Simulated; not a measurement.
`C[CH]([AlH2])OC=O` + `[SiH3]Cl` → `C[CH]([AlH2])[SiH2]Cl` + `O=CO`  (formal exchange of groups at a C–O bond)

Calculated with an electronic-structure code (gas phase, PBE0-D4/def2-TZVP geometries, no zero-point term in ΔE). CBS: MP2 limit from def2 TZ/QZ plus the TZ coupled-cluster correction, frozen cores. This one scheme is used for every species. Functionals use def2-TZVPP. One conformer a species, not always the lowest. Close contacts that the SMILES don't draw, and that count in the energies: O···Al 2.06 Å in `C[CH]([AlH2])OC=O`; Cl···Al 2.56 Å in `C[CH]([AlH2])[SiH2]Cl`.

`C[CH]([AlH2])OC=O`:

Z-matrix (Å, degrees):
```
C
C 1 1.500
H 1 1.092 2 112.0
H 1 1.094 2 112.4 3 -122.8
H 1 1.093 2 108.2 3 118.3
Al 2 1.960 1 126.6 3 -22.7
O 2 1.523 1 109.5 3 58.2
H 2 1.089 1 112.4 3 175.8
H 6 1.584 2 118.9 1 11.2
H 6 1.584 2 117.6 1 -171.5
C 7 1.351 2 120.0 1 100.9
O 11 1.188 7 125.0 2 -7.9
H 11 1.099 7 109.3 2 172.5
```

`[SiH3]Cl`:

Z-matrix (Å, degrees):
```
Si
Cl 1 2.054
H 1 1.481 2 108.5
H 1 1.481 2 108.5 3 -120.0
H 1 1.481 2 108.5 3 120.0
```

`C[CH]([AlH2])[SiH2]Cl`:

Z-matrix (Å, degrees):
```
Al
C 1 2.012
Cl 1 2.556 2 83.9
Si 1 2.878 2 39.2 3 -13.5
H 1 1.588 2 118.0 3 -98.9
H 1 1.587 2 116.4 3 100.9
C 2 1.535 1 112.9 3 -107.4
H 2 1.095 1 109.8 3 126.9
H 4 1.481 1 112.2 2 -105.8
H 4 1.484 1 136.2 2 84.8
H 7 1.094 2 112.7 1 176.0
H 7 1.093 2 111.2 1 -63.5
H 7 1.094 2 111.6 1 55.2
```

`O=CO`:

Z-matrix (Å, degrees):
```
C
O 1 1.194
O 1 1.335 2 125.1
H 1 1.099 2 125.1 3 -180.0
H 3 0.969 1 107.3 2 0.0
```

CCSD(T)/CBS gives -1.17 eV.

(1) Another level gave -1.14 eV. Which?
A. PBE0-D4/def2-TZVPP
B. PBE0/def2-TZVPP
C. CCSD(T)/def2-TZVPP
D. B2PLYP/def2-TZVPP

Largest T1 diagnostic among the species: 0.016.

Results:

(1) C. CCSD(T)/def2-TZVPP -1.14, PBE0-D4 -1.28, PBE0 -1.23, B2PLYP -1.07 eV.

From PBE to PBE0 (25 % exact exchange), in def2-TZVPP and without D4, ΔE moves by −0.05 eV. In def2-TZVPP, CCSD(T) changes the Hartree–Fock value by −0.22 eV (the triples alone add −0.02 eV) and MP2 changes it by −0.32 eV. The D4 term adds −0.09 eV with B3LYP and −0.05 eV with PBE0; it sums over pairs of atoms, weighted by their polarisabilities, and B3LYP, whose exchange is more repulsive, gets the larger term.

B3LYP here is the variant with VWN-RPA as its local correlation; programs differ in this.

CCSD(T)/CBS has its own doubt, a few kJ/mol and more with outer-core shells, so smaller differences from it don't rank the levels.

Wall times of runs on species here (5 to 13 atoms): PBE0-D4/def2-TZVPP single point (4 runs), 1.1 to 4 s each on 2 to 4 threads; PBE0-D4/def2-TZVP relaxation (4 runs), 5.5 to 52 s each on 2 to 4 threads; PBE0-D4/def2-TZVP vibrational analysis (2 runs), 13 to 51 s each on 2 threads; CCSD(T)/def2-TZVPP single point (4 runs), 2.6 s to 7.3 min each on 2 to 4 threads. They ran on various AMD EPYC, Arm Neoverse and Intel Xeon processors (where recorded). Some hosts were shared, so the times are rough. The program was a development build.
